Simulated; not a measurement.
# CClFGe: where a starting geometry ends

The starting geometry of this gas-phase singlet was optimised with GFN2-xTB.

```xyz
4

C    -0.4833   -0.1056   -0.7696
Cl    0.4711    0.2204    0.7453
F    -1.2909    0.9086   -1.0928
Ge    0.3391   -1.7142   -0.8690
```

Question: Predict what it relaxes into with PBE0-D3(BJ)/def2-SVP.

Answer: A bond breaks, leaving `F[C](Cl)=[Ge]`. Contacts that open: Cl2–Ge4 (2.52 → 2.98 Å).

The energy falls by 0.20 eV over 8 steps:

```tsv
step	E − E(last) (eV)
1	0.202
2	0.110
3	0.056
4	0.025
5	0.012
6	0.001
7	0.000
8	0.000
```

Final geometry (Å):

```xyz
4

C    -0.3658   -0.1103   -0.6167
Cl    0.4223    0.4459    0.8478
F    -1.2215    0.7624   -1.1089
Ge    0.2009   -1.7888   -1.1085
```

Frequencies at the end are all real (lowest 97 cm⁻¹). Run with an electronic-structure code, 53 s on 1 thread of Intel(R) Xeon(R) Processor @ 2.50GHz (Skylake/Cascade Lake), with other jobs on the host.
